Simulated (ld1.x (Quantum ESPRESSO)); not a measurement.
**LDA (PZ) TM dataset for Be, scalar-relativistic all-electron reference.**

ld1.x (Quantum ESPRESSO) 7.5 was run on this input:

```
&input
   title='Be', zed=4., rel=1, dft='PZ', iswitch=3,
   config='[He] 2s0.5 2p0',
   nld=2, rlderiv=3.65, eminld=-11.0, emaxld=5.0, deld=0.04
 /
 &inputp
   pseudotype=2, tm=.true., lloc=-1, rcloc=1.75,
   nlcc=.false.,
   file_pseudopw='Be.UPF', file_wfcaegen='ae.wfc', file_wfcncgen='nc.wfc', file_beta='beta', file_chi='chi'
 /
2
1S  1  0   2.00   0.00  0.30  0.30  0.0
2P  2  1   0.00   0.00  3.35  3.35  0.0
 &test
   configts(1)='1s2 2s0.5 2p0'
 /
```

Command:

```bash
ld1.x < Be.in > Be.out
```

The program printed (shortened: banner, matrices, multipoles, cross overlaps and the repeated all-electron block are left out):

```
[... start of the log left out ...]
     Eh   =      10.216308 Ry,       5.108154 Ha,     138.999950 eV
     Exc  =      -4.358169 Ry,      -2.179085 Ha,     -59.295913 eV

     normalization and overlap integrals

     s(1S/1S) =  1.000000  <r> =   0.4225  <r2> =    0.2431  r(max) =   0.2695
     s(2S/2S) =  1.000000  <r> =   2.1835  <r2> =    5.5923  r(max) =   1.8243
     s(2P/2P) =  1.000000  <r> =   2.1790  <r2> =    5.7628  r(max) =   1.7353

     ------------------------ End of All-electron run ------------------------

     --------------------- Generating NC pseudopotential ---------------------

      Generating local potential from pseudized AE potential:
      Matching radius rcloc =   1.7500

      Local pseudo, rcloc= 1.757 Estimated cut-off energy=     7.22 Ry

      Wfc   1S  rcut= 0.298  Using Troullier-Martins method

      Wfc   2P  rcut= 3.366  Using Troullier-Martins method

       Warning: n=1, l=0 expected 0 nodes, found 1
       Setting wfc to zero for this iteration
       (This warning will only be printed once per wavefunction)

     ------------------- End of pseudopotential generation -------------------

     Computing logarithmic derivative in   3.65091

 %%%%%%%%%%%%%%%%%%%%%%%%%%%%%%%%%%%%%%%%%%%%%%%%%%%%%%%%%%%%%%%%%%%%%%%%%%%%%%
     Error in routine run_pseudo (1):
     Errors in PS-KS equation
 %%%%%%%%%%%%%%%%%%%%%%%%%%%%%%%%%%%%%%%%%%%%%%%%%%%%%%%%%%%%%%%%%%%%%%%%%%%%%%

     stopping ...
```

The run stopped because the pseudo-atom solver did not find the valence states with the expected number of nodes, which is the usual sign of a ghost state.

The run took about 0.19 s on one core of a shared server CPU.
